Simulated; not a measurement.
Input:
A basis named .json is the Basis Set Exchange file of that set.

Input:
```yaml
crystal:
  periodic: [false, false, false]
  atoms:
    - {symbol: Ru, position_ang: [-0.00145331, -0.15386375, 0.06442727]}
    - {symbol: F, position_ang: [-1.78646671, -0.55800695, -0.22565879]}
    - {symbol: F, position_ang: [0.01482567, 1.56961481, -0.65724384]}
    - {symbol: F, position_ang: [1.77874610, -0.25938510, 0.56792486]}
basis:
  gaussian:
    orbitals: def2-QZVPPD.json
    fitting: {mean_field: def2-universal-jkfit, correlation: def2-QZVPPD-RIFIT.json}
total_charge: 1
magnetization: {spin_polarized: true, initial_magnetization: 4}
correlation: {method: mp2, electrons: outside_noble_gas}
```

Problem. Predict the final energy.

Solution. -393.26662 Eh (RI-MP2/def2-QZVPPD). The basis has 286 functions.

This state (charge 1, quintet) is run at the relaxed geometry of the species with charge 0 and multiplicity 4.

The determinant is spin-contaminated: <S^2> is 6.44 against 6.00 for a pure state.
